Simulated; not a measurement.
Ge(NCO)H3 (CH₃GeNO). The state is a singlet with charge 0. Geometry r2SCAN-D4/def2-SVP.

```xyz
7

Ge   -0.5519    0.6539   -0.6582
N     0.3871   -0.2354    0.6219
C     0.9738   -1.1199    1.1858
O     1.5561   -1.9519    1.7782
H     0.2377    0.5755   -1.9691
H    -0.6805    2.0962   -0.1687
H    -1.9224   -0.0184   -0.7899
```

The 6-31G sets use Cartesian d functions. B3LYP takes the VWN-RPA correlation.

Question: Estimate the orbital energies around the gap (eV) with PBE-D4/def2-SVP, r2SCAN-D4/def2-TZVPD, B3LYP-D4/6-31G, PBE0-D4/def2-TZVPD, r2SCAN0-D4/def2-TZVP.

Answer: 
```json
{"orbital": "HOMO−5", "PBE-D4/def2-SVP": "-10.92", "r2SCAN-D4/def2-TZVPD": "-11.52", "B3LYP-D4/6-31G": "-12.57", "PBE0-D4/def2-TZVPD": "-12.91", "r2SCAN0-D4/def2-TZVP": "-13.20"}
{"orbital": "HOMO−4", "PBE-D4/def2-SVP": "-10.91", "r2SCAN-D4/def2-TZVPD": "-11.52", "B3LYP-D4/6-31G": "-12.50", "PBE0-D4/def2-TZVPD": "-12.90", "r2SCAN0-D4/def2-TZVP": "-13.19"}
{"orbital": "HOMO−3", "PBE-D4/def2-SVP": "-9.05", "r2SCAN-D4/def2-TZVPD": "-9.52", "B3LYP-D4/6-31G": "-10.36", "PBE0-D4/def2-TZVPD": "-10.56", "r2SCAN0-D4/def2-TZVP": "-10.80"}
{"orbital": "HOMO−2", "PBE-D4/def2-SVP": "-9.03", "r2SCAN-D4/def2-TZVPD": "-9.51", "B3LYP-D4/6-31G": "-10.33", "PBE0-D4/def2-TZVPD": "-10.55", "r2SCAN0-D4/def2-TZVP": "-10.78"}
{"orbital": "HOMO−1", "PBE-D4/def2-SVP": "-6.89", "r2SCAN-D4/def2-TZVPD": "-7.40", "B3LYP-D4/6-31G": "-7.90", "PBE0-D4/def2-TZVPD": "-8.47", "r2SCAN0-D4/def2-TZVP": "-8.67"}
{"orbital": "HOMO", "PBE-D4/def2-SVP": "-6.83", "r2SCAN-D4/def2-TZVPD": "-7.33", "B3LYP-D4/6-31G": "-7.86", "PBE0-D4/def2-TZVPD": "-8.41", "r2SCAN0-D4/def2-TZVP": "-8.61"}
{"orbital": "LUMO", "PBE-D4/def2-SVP": "-0.48", "r2SCAN-D4/def2-TZVPD": "-0.54", "B3LYP-D4/6-31G": "-0.13", "PBE0-D4/def2-TZVPD": "-0.26", "r2SCAN0-D4/def2-TZVP": "0.33"}
{"orbital": "LUMO+1", "PBE-D4/def2-SVP": "0.01", "r2SCAN-D4/def2-TZVPD": "-0.21", "B3LYP-D4/6-31G": "0.79", "PBE0-D4/def2-TZVPD": "-0.08", "r2SCAN0-D4/def2-TZVP": "0.80"}
{"orbital": "LUMO+2", "PBE-D4/def2-SVP": "0.04", "r2SCAN-D4/def2-TZVPD": "0.10", "B3LYP-D4/6-31G": "0.94", "PBE0-D4/def2-TZVPD": "0.58", "r2SCAN0-D4/def2-TZVP": "0.99"}
{"orbital": "LUMO+3", "PBE-D4/def2-SVP": "0.60", "r2SCAN-D4/def2-TZVPD": "0.44", "B3LYP-D4/6-31G": "1.42", "PBE0-D4/def2-TZVPD": "0.77", "r2SCAN0-D4/def2-TZVP": "1.39"}
{"orbital": "LUMO+4", "PBE-D4/def2-SVP": "1.54", "r2SCAN-D4/def2-TZVPD": "0.90", "B3LYP-D4/6-31G": "2.20", "PBE0-D4/def2-TZVPD": "0.96", "r2SCAN0-D4/def2-TZVP": "2.27"}
{"orbital": "LUMO+5", "PBE-D4/def2-SVP": "1.97", "r2SCAN-D4/def2-TZVPD": "1.38", "B3LYP-D4/6-31G": "2.55", "PBE0-D4/def2-TZVPD": "1.60", "r2SCAN0-D4/def2-TZVP": "2.87"}
```

Wall-clock times with 7 atoms in the input: PBE-D4/def2-SVP single point, 0.4 s; B3LYP-D4/6-31G single point, 0.6 s; r2SCAN-D4/def2-TZVPD single point, 1.4 s; PBE0-D4/def2-TZVPD single point, 1.6 s; r2SCAN0-D4/def2-TZVP single point, 1.9 s. They ran on 4 threads of Intel Xeon Platinum 8581C. Launch command: `dft run in.yaml --threads 4 --pin off --events-out ev --progress --plain --max-ram 3916MiB`. The times give a sense of scale, and aren't a controlled comparison. The hosts were shared, and the program was a development build.
